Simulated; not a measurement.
Kinetic energies: the exact non-interacting value of the Kohn-Sham orbitals and orbital-free approximations, in hartree. Species: Mg2+ [Ne]; Li2+ 1s1; No [Rn] 5f14 7s2; Li [He] 2s1. All-electron calculation, non-relativistic Kohn-Sham, LDA (Slater exchange, Perdew-Wang correlation), spin-polarised, spherical densities, point nucleus. Program: a radial shooting solver on a logarithmic mesh with Libxc functionals. Every spin shell is full or empty, so the densities are truly spherical. Functionals are evaluated on that one density, not self-consistently.

functional         Mg2+     Li2+       No       Li
exact           197.727  4.38013  32775.1  7.24942
Thomas-Fermi     182.05   4.0091    31380   6.5030
von Weizsacker   131.36   4.3801    10681   7.0449
TF + vW          313.41   8.3892    42061   13.548
TF + vW/9        196.65   4.4958    32567   7.2858
TF + vW/5        208.32   4.8851    33516   7.9120
Pearson          193.78   4.2741    32525   6.9512
LKT              265.55   7.1150    37533   11.416
Ernzerhof        198.31   4.6661    32627   7.4889

Run times: 4 timed runs behind this took 0.04 to 0.25 s of wall time each, on one thread (processor not recorded).
